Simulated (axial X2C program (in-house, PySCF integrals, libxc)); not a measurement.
## Ω levels of HsF²⁺ from open-shell CI on d5 s0 p(π)0

Computed with an axial X2C code built on PySCF integrals: two-component X2C with atomic mean-field Coulomb and Gaunt terms, basis Hs dyall-v3z, F dyall-v3z (cores contracted in-house). Orbitals come from Hartree–Fock averaged over the configuration Hs d5 s0 p(π)0; CI then distributes these electrons over the d, s, p(π) shells of Hs.

R = 1.789 Å (near the minimum of the configuration average).

Lowest levels of this model:

| Ω | energy (cm⁻¹) | g∥ | configuration |
| --- | --- | --- | --- |
| 1/2 | 0 | 1.87 | 100% d5 |
| 3/2 | 1564 | 5.76 | 100% d5 |
| 5/2 | 2022 | 9.41 | 100% d5 |
| 1/2 | 9297 | 0.28 | 99% d5 |
| 5/2 | 13763 | 6.37 | 100% d5 |
| 3/2 | 14077 | 2.75 | 100% d5 |
| 7/2 | 15748 | 8.95 | 100% d5 |
| 1/2 | 16044 | 2.36 | 100% d5 |
| 5/2 | 17146 | 7.13 | 100% d5 |
| 3/2 | 17823 | 3.53 | 100% d5 |
| 1/2 | 18246 | 1.80 | 100% d5 |
| 3/2 | 20168 | 3.96 | 100% d5 |
| 5/2 | 21149 | 4.70 | 100% d5 |
| 7/2 | 22856 | 9.01 | 100% d5 |
| 9/2 | 23258 | 10.83 | 100% d5 |
| 9/2 | 23994 | 10.50 | 100% d5 |

g∥ is the magnitude of 2⟨Lz + ge Sz⟩ for the +Ω component.

Task: From Ω and g∥ of the lowest level, whose 2⟨Lz + ge Sz⟩ is positive, find ⟨Sz⟩ and ⟨Lz⟩ (ge = 2.0023).

Result: Ω = ⟨Lz⟩ + ⟨Sz⟩ = 1/2 and ⟨Lz⟩ + ge⟨Sz⟩ = 0.935, so ⟨Sz⟩ = 0.43 and ⟨Lz⟩ = 0.07.

Occupations of the active spinors in the lowest level by ω, shell by shell in order of energy: -5/2: 0.16; -3/2: 0.83 0.20 0.00; -1/2: 0.64 0.49 0.00 0.00; 1/2: 0.72 0.64 0.00 0.00; 3/2: 0.72 0.31 0.00; 5/2: 0.31. The leading determinant has weight 0.28 among 649.

This point took 1.7 s on 1 thread of Arm Neoverse V1, on a shared host.

Dynamic correlation is missing, so gaps between terms are too wide and other configurations may lie lower; the lowest level listed is that of this model, not necessarily the ground state. For d shells the ligand-field splittings (σ, π, δ) and their order can be off by a thousand cm⁻¹ or more. At most 4 roots were kept for each Ω > 0 (twice that for Ω = 0) within 3.2 eV of the lowest, so higher up levels can be missing between those listed; levels with Ω > 0 are doubly degenerate and listed once, Ω = 0 levels singly. Some active spinors are only partly of the character that their shell is named for, so the shell names and counts are nominal. States that fill the shells left empty in the average are placed too high.
